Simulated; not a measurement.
(Et2Al-mu-PSiH3)2 (C₈H₃₂Al₂P₂Si₄). Total charge 0; singlet. Geometry PBE-D4/def2-SVP.

```xyz
48

Al    0.656   -1.589   -0.914
C     1.715   -1.304   -2.567
C     1.788    0.129   -3.118
C     0.281   -3.378   -0.132
C    -0.520   -4.309   -1.056
P    -1.462   -0.309   -0.993
Si   -3.232   -1.470   -0.219
Si   -2.194    0.601   -2.920
Al   -0.710    1.333    0.679
C    -1.786    1.168    2.341
C    -1.143    1.798    3.588
C    -0.190    3.027   -0.218
C     0.577    4.006    0.686
P     1.330   -0.045    0.888
Si    3.311    1.000    0.649
Si    1.492   -1.174    2.830
H     2.741   -1.689   -2.362
H     1.303   -1.992   -3.341
H     2.213    0.841   -2.378
H     0.783    0.521   -3.386
H     2.413    0.207   -4.034
H     1.260   -3.843    0.129
H    -0.248   -3.254    0.840
H    -1.515   -3.883   -1.313
H    -0.709   -5.308   -0.605
H     0.002   -4.487   -2.020
H    -3.742   -2.424   -1.264
H    -2.785   -2.238    0.992
H    -4.340   -0.527    0.160
H    -1.376    1.825   -3.222
H    -3.641    0.992   -2.765
H    -2.072   -0.382   -4.053
H    -1.995    0.090    2.524
H    -2.784    1.625    2.149
H    -1.761    1.669    4.503
H    -0.979    2.889    3.463
H    -0.149    1.355    3.810
H     0.413    2.780   -1.121
H    -1.113    3.512   -0.613
H     0.894    4.929    0.153
H    -0.032    4.331    1.556
H     1.501    3.550    1.104
H     3.672    1.706    1.928
H     3.191    1.999   -0.465
H     4.392    0.007    0.316
H     2.446   -2.330    2.696
H     1.980   -0.266    3.926
H     0.123   -1.691    3.168
```

Single mean-field runs in def2-SVP, def2-TZVP are fitted with def2-universal-jkfit.

Question: Estimate the orbital energies around the gap (eV) with HF/6-31G, LDA (SPW92)/def2-TZVP, PBE-D4/def2-SVP, PBE0-D4/def2-SVP, PBE0-D4/def2-TZVP.

Answer: 
```tsv
orbital	HF/6-31G	LDA (SPW92)/def2-TZVP	PBE-D4/def2-SVP	PBE0-D4/def2-SVP	PBE0-D4/def2-TZVP
HOMO−5	-10.82	-6.81	-6.72	-7.91	-7.93
HOMO−4	-9.99	-6.79	-6.63	-7.79	-7.76
HOMO−3	-9.86	-6.48	-6.36	-7.47	-7.47
HOMO−2	-9.76	-5.88	-5.70	-6.95	-6.97
HOMO−1	-9.68	-5.81	-5.64	-6.87	-6.89
HOMO	-9.05	-5.71	-5.56	-6.67	-6.69
LUMO	2.60	-1.91	-1.45	-0.72	-0.94
LUMO+1	2.72	-1.59	-1.08	-0.30	-0.54
LUMO+2	3.13	-1.30	-0.79	0.00	-0.29
LUMO+3	3.57	-1.26	-0.75	0.04	-0.17
LUMO+4	3.65	-1.05	-0.52	0.27	-0.05
LUMO+5	3.84	-1.02	-0.46	0.33	-0.01
```

Time and hardware: 5 timed runs behind this (inputs of 48 atoms) took 6.5 to 11 s of wall time each (median 7.5 s), on one NVIDIA H100 GPU, with 2 threads of AMD EPYC 7R13. For example: PBE-D4/def2-SVP single point, 7.5 s; PBE0-D4/def2-SVP single point, 7.5 s; PBE0-D4/def2-TZVP single point, 11 s. Launch command: `dft run in.yaml --threads 2 --pin off --events-out ev --progress --plain --max-ram 32768MiB --backend cuda --devices 0, --max-vram 18GiB`. Each time covers all that its run computed. The hosts and some GPUs were shared, and the program was a development build.
